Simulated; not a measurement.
Compare A (`B[SiH2][CH2][InH2]`) with its isomer B (`[BH2][In]([CH3])[SiH3]`).

Isolated molecules relaxed with PBE0-D4/def2-TZVP; ΔE leaves out vibrations. CBS: MP2 limit from def2 TZ/QZ plus the TZ coupled-cluster correction, frozen cores. DFT in def2-TZVPP. B3LYP here is the variant with VWN-RPA as its local correlation; programs differ in this. Elements past krypton have def2 core potentials. For In outer-core shells are correlated without core-valence functions, which leaves a few kJ/mol of doubt a bond. One conformer a species, not always the lowest.

Problem. Which isomer does CCSD(T)/CBS put lower? Give the gap. (Estimate.)

Solution. Computed: B, by 8.0 kcal/mol.

Problem. Give E(B) − E(A) in kcal/mol with MP2/def2-TZVPP, PBE-D4, B2PLYP, ωB97M-V, B3LYP-D4, HF/def2-TZVPP, B3LYP. (An estimate is asked.)

Solution. The calculation gave: MP2/def2-TZVPP -9.2, PBE-D4 -9.7, B2PLYP -10.0, ωB97M-V -7.2, B3LYP-D4 -9.0, HF/def2-TZVPP -8.3, B3LYP -11.2. None reverses the order clearly.

Largest T1 diagnostic: 0.013.

From PBE to PBE0 (25 % exact exchange), in def2-TZVPP and without D4, E(B) − E(A) moves by +1.2 kcal/mol. The D4 term adds +2.2 kcal/mol with B3LYP and +1.1 kcal/mol with PBE0; it sums over pairs of atoms, weighted by their polarisabilities, and B3LYP, whose exchange is more repulsive, gets the larger term.

Wall times of runs on species here (12 atoms): PBE-D4/def2-TZVPP single point (2 runs), 2.2 to 2.5 s each; B3LYP-D4/def2-TZVPP single point (2 runs), 4.3 to 5 s each; PBE0-D4/def2-TZVP relaxation (2 runs), 32 to 47 s each; PBE0-D4/def2-TZVP vibrational analysis, 2.2 min. They ran on 4 threads of AMD EPYC 7B13 or Intel Xeon Platinum 8488C. The hosts were shared with other jobs. The program was a development build.
